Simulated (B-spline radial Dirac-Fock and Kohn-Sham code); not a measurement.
# Radiative decay of the 1s hole in Ra⁵⁺

System: radium as Ra⁵⁺ in the configuration [Xe] 4f14 5d10 6s2 6p3.

These are calculated numbers from a radial B-spline solver; the model is independent-particle radiative and Coulomb Auger rates from relativistic LDA hole-state orbitals, with Dirac-Fock energies.

```csv
line,multipole,energy (eV),rate (s⁻¹),share (%)
K-L1,M1,84670.8,9.51e+13,0.0825
Kα2 (K-L2),E1,85425.6,3.42e+16,29.7
Kα1 (K-L3),E1,88465.0,5.59e+16,48.5
K-M1,M1,99080.3,3.03e+13,0.0263
Kβ3 (K-M2),E1,99419.8,6.28e+15,5.45
Kβ1 (K-M3),E1,100118.1,1.23e+16,10.7
Kβ5'' (K-M4),E2,100659.3,2.03e+14,0.176
Kβ5' (K-M5),E2,100802.0,2.37e+14,0.206
Kβ2'' (K-N2),E1,102845.9,1.54e+15,1.34
Kβ2' (K-N3),E1,103025.1,3.11e+15,2.70
K-N4,E2,103268.7,5.74e+13,0.0498
K-N5,E2,103301.9,6.73e+13,0.0584
K-O2,E1,–,3.49e+14,0.303
K-O3,E1,103751.1,6.99e+14,0.606
K-P2,E1,103900.1,3.48e+13,0.0302
K-P3,E1,103907.5,7.12e+13,0.0618
```

The listed lines hold 100.0 % of the radiative rate. A dash stands for an energy that rests on an unreliable hole state. The radiative width is 75.9 eV in the length form and 77.6 eV in the velocity form; the two differ because the transition energies are not eigenvalue differences of the potential that gave the orbitals. Kα2/Kα1 is 0.611 and Kβ/Kα is 0.278.
